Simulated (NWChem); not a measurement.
```csv
,SMILES,formula,geometry optimised at
A,FS(=O)F,SOF2,PBE0/def2-SVP
B,Cn1cccc1B(O)O,C5H8BNO2,PBE0/def2-SVP
C,F/C=C(\F)Cl,C2HClF2,PBE0/def2-SVP
D,FC(F)[Si@H](F)Cl,CH2ClF3Si,PBE0/def2-SVP
```

Problem. Rank by dipole moment, lowest first, as NWChem gives it at Hartree-Fock/def2-SVP. Flexible species stand in one conformer each, which need not be the lowest.

Solution. C (1.92 D), A (2.44 D), D (2.78 D), B (3.74 D)
